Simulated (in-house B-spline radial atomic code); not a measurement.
Radial electron density of neutral nobelium, [Rn] 5f14 7s2. Level of theory: scalar-relativistic (X2C) PBEsol, spin-polarised, spherical fractional occupations, Fermi nucleus of rms radius 5.89892 fm; calculated with a radial B-spline atomic code at the basis-set limit.

One-electron X2C: radii and densities carry no picture-change correction, so inner-shell <1/r> comes out high (for 1s by about 2 % at Z = 33, 5 % at 54, 10 % at 75, 30 % at 118) and <r> low.

Columns: r (bohr), 4πr²n(r) (electrons per bohr), bar.

```
0.000196    12.52 ###
0.000248    16.44 ###
0.000315     21.4 #####
0.000399    27.51 ######
0.000505    35.01 #######
 0.00064    44.22 #########
 0.00081    55.27 ############
 0.00103    68.64 ###############
  0.0013     83.6 ##################
 0.00165    100.7 #####################
 0.00209    118.8 #########################
 0.00264    136.6 #############################
 0.00335    152.8 ################################
 0.00424    164.5 ###################################
 0.00538    169.4 ####################################
 0.00681    165.8 ###################################
 0.00863    154.6 #################################
  0.0109    140.5 ##############################
  0.0138    131.8 ############################
  0.0175    138.2 #############################
  0.0222    162.7 ##################################
  0.0282    193.8 #########################################
  0.0357    207.7 ############################################
  0.0452    191.6 #########################################
  0.0572    165.7 ###################################
  0.0725    168.2 ####################################
  0.0919    196.9 ##########################################
   0.116    195.4 #########################################
   0.147    150.8 ################################
   0.187    132.3 ############################
   0.237    151.8 ################################
     0.3    131.5 ############################
    0.38    77.25 ################
   0.481    55.53 ############
   0.609    54.88 ############
   0.772    43.06 #########
   0.978    28.12 ######
    1.24    17.85 ####
    1.57    10.12 ##
    1.99    4.627 #
    2.52     1.93 
    3.19   0.9811 
    4.04   0.5766 
    5.12   0.2732 
    6.49  0.08542 
    8.22  0.01654 
    10.4  0.00178 
    13.2 8.912e-05
```

On this grid the curve has 4 maxima, near 0.00538, 0.0357, 0.0919, 0.237 bohr.

The 7s up radial function P(r) = rR(r), positive near the nucleus:

| r (bohr) | P |
| --- | --- |
| 0.000196 | 0.01633 |
| 0.000315 | 0.02132 |
| 0.000505 | 0.02717 |
| 0.00081 | 0.03391 |
| 0.0013 | 0.04116 |
| 0.00209 | 0.0478 |
| 0.00335 | 0.05126 |
| 0.00538 | 0.04702 |
| 0.00863 | 0.02881 |
| 0.0138 | -0.006898 |
| 0.0222 | -0.04968 |
| 0.0357 | -0.05696 |
| 0.0572 | 0.01427 |
| 0.0919 | 0.08468 |
| 0.147 | -0.02423 |
| 0.237 | -0.1016 |
| 0.38 | 0.1291 |
| 0.609 | 0.01959 |
| 0.978 | -0.2561 |
| 1.57 | 0.08435 |
| 2.52 | 0.524 |
| 4.04 | 0.5111 |
| 6.49 | 0.2056 |
| 10.4 | 0.02981 |

Time and hardware: the calculation behind this took 0.65 s (wall time) on one thread (processor not recorded).
